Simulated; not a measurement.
Reaction (cleavage of the P–Si bond): `F[SiH2]P` + `C1N[SiH2]1` → `PN1C[SiH2]1` + `F[SiH3]`

Calculated with an electronic-structure code (gas phase, PBE0-D4/def2-TZVP geometries, no zero-point term in ΔE). CCSD(T)/CBS adds triple-zeta CCSD(T) − MP2 to the extrapolated MP2 energy (def2 sets, frozen cores). This one scheme is used for every species. DFT in def2-TZVPP. HSE06 is defined as in plane-wave codes. Each species was taken in one conformer, which may not be the lowest.

CCSD(T)/CBS gives +0.25 eV.

(1) Another level gave +0.41 eV. Which?
A. HSE06/def2-TZVPP
B. CCSD/def2-TZVPP
C. revPBE/def2-TZVPP
D. PBE-QIDH/def2-TZVPP

Largest T1 diagnostic among the species: 0.013.

## Answers

(1) C. revPBE 0.41, HSE06 0.35, CCSD/def2-TZVPP 0.21, PBE-QIDH 0.26 eV.

From r2SCAN to r2SCAN0 (25 % exact exchange), in def2-TZVPP and without D4, ΔE moves by −0.03 eV. Leaving LDA and LC-ωPBE aside and taking each functional with its dispersion term where it has one, the values, not all of them listed here, spread over 0.24 eV, from BHLYP-D4 to PBE-D4. LDA lies −0.04 eV from PBE without D4. At CCSD(T), def2-SVP lies −0.07 eV from the extrapolated value and def2-TZVPP −0.02 eV.

CCSD(T)/CBS has its own doubt, a few kJ/mol and more with outer-core shells, so smaller differences from it don't rank the levels.

Wall times of runs on species here (5 to 10 atoms): CCSD(T)/def2-SVP single point (4 runs), 0.25 to 4 s each; PBE0-D4/def2-TZVP vibrational analysis (4 runs), 7.5 s to 3.1 min each. They ran on 2 threads of Arm Neoverse V1 (where recorded). Some hosts were shared, so the times are rough. The program was a development build.
